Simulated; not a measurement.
C₁₃H₃₀Si₁₃. Total charge 0; singlet. Geometry r2SCAN-D4/def2-SVP.

Cartesian coordinates in Å:
```
Si 0.6808 2.7427 0.9482
Si 1.4840 0.1577 3.3914
Si -1.7409 2.2291 3.9039
Si -2.7435 1.1112 0.3525
Si -1.9347 -1.4709 2.7970
C 2.8815 0.2522 0.3218
C 2.2533 2.1165 -1.9452
C -0.1395 1.0564 -2.0927
C 1.9247 -0.4409 -1.9071
C 0.3129 -0.7050 0.1330
C -1.9823 -2.0655 -0.5239
C -0.2753 -1.4892 -2.2895
C -2.3973 -0.0998 -2.7538
Si 0.5199 2.2885 3.2402
Si 2.6501 2.1018 -0.0883
Si 3.4195 -0.0381 2.1228
Si -0.4593 1.0342 -0.1932
Si 0.2522 -1.2535 1.9829
Si -2.9381 0.6413 2.6388
Si -3.1342 -0.6545 -1.0940
Si -2.5781 -2.8962 1.0799
C 1.8285 -0.6816 -0.3707
C 1.3800 0.9266 -2.3948
C -0.8552 -0.1385 -2.7833
C 1.2028 -1.5588 -2.6457
C -0.4609 -1.7726 -0.7687
H 0.1366 4.0774 0.5347
H 1.5287 -0.3985 4.7816
H -2.3520 3.5842 3.7057
H -1.8348 1.8935 5.3631
H -3.3193 2.4308 -0.0667
H -1.9238 -2.0429 4.1815
H 3.8294 0.0308 -0.2153
H 1.7858 3.0703 -2.2482
H 3.2183 2.0656 -2.4831
H -0.5108 1.9985 -2.5386
H 2.9999 -0.4800 -2.1651
H -2.2259 -2.8546 -1.2682
H -0.8095 -2.2951 -2.8274
H -2.7605 0.9038 -3.0389
H -2.7799 -0.7930 -3.5260
H 1.2730 3.2955 4.0592
H 3.9180 2.8449 0.2001
H 4.5406 0.9114 2.4188
H 3.9451 -1.4353 2.2812
H 0.8927 -2.6175 2.0373
H -4.3728 0.6061 3.0775
H -4.5262 -1.1791 -1.2682
H -4.0418 -3.1790 0.9259
H -1.8730 -4.2076 1.2699
H 2.1918 -1.7200 -0.2171
H 1.4545 0.8910 -3.5018
H -0.5659 -0.0718 -3.8530
H 1.3409 -1.4509 -3.7360
H 1.6204 -2.5400 -2.3585
H 0.0693 -2.7315 -0.5861
```

Single mean-field runs in def2-SVP, def2-mTZVP are fitted with def2-universal-jkfit.

Q: Estimate the orbital energies around the gap (eV) with HF/STO-3G, HF/6-31G, LDA (SPW92)/def2-SVP, PBE-D4/def2-SVP, r2SCAN-D4/def2-mTZVP.

A: 
```tsv
orbital	HF/STO-3G	HF/6-31G	LDA (SPW92)/def2-SVP	PBE-D4/def2-SVP	r2SCAN-D4/def2-mTZVP
HOMO−13	-9.38	-11.45	-7.44	-7.38	-7.69
HOMO−12	-8.85	-11.07	-7.23	-7.17	-7.49
HOMO−11	-8.70	-10.94	-7.15	-7.10	-7.40
HOMO−10	-8.60	-10.88	-7.09	-7.01	-7.28
HOMO−9	-8.40	-10.80	-6.95	-6.88	-7.18
HOMO−8	-8.03	-10.31	-6.78	-6.70	-6.98
HOMO−7	-7.72	-10.07	-6.59	-6.54	-6.83
HOMO−6	-7.46	-9.93	-6.58	-6.52	-6.79
HOMO−5	-7.34	-9.75	-6.43	-6.37	-6.65
HOMO−4	-7.18	-9.67	-6.31	-6.24	-6.49
HOMO−3	-7.14	-9.57	-6.27	-6.22	-6.49
HOMO−2	-6.71	-9.03	-5.85	-5.79	-6.01
HOMO−1	-6.02	-8.64	-5.74	-5.68	-5.92
HOMO	-5.65	-8.31	-5.50	-5.45	-5.68
LUMO	8.84	2.44	-1.67	-1.57	-1.47
LUMO+1	9.15	2.69	-1.56	-1.41	-1.34
LUMO+2	9.52	2.71	-1.45	-1.30	-1.17
LUMO+3	10.07	2.81	-1.40	-1.25	-1.16
LUMO+4	10.13	3.01	-1.20	-1.05	-0.99
LUMO+5	10.52	3.15	-1.06	-0.89	-0.80
```

Cost: 5 timed runs behind this (inputs of 56 atoms) needed 4.2 to 7.5 s of wall time each (median 7 s), on one NVIDIA H100 GPU, with 2 threads of AMD EPYC 7R13. For example: PBE-D4/def2-SVP single point, 7 s; r2SCAN-D4/def2-mTZVP single point, 7.5 s. Launch command: `dft run in.yaml --threads 2 --pin off --events-out ev --progress --plain --max-ram 32768MiB --backend cuda --devices 0, --max-vram 18GiB`. This isn't a like-for-like benchmark. The hosts and some GPUs were shared with other jobs. The program was a development build.
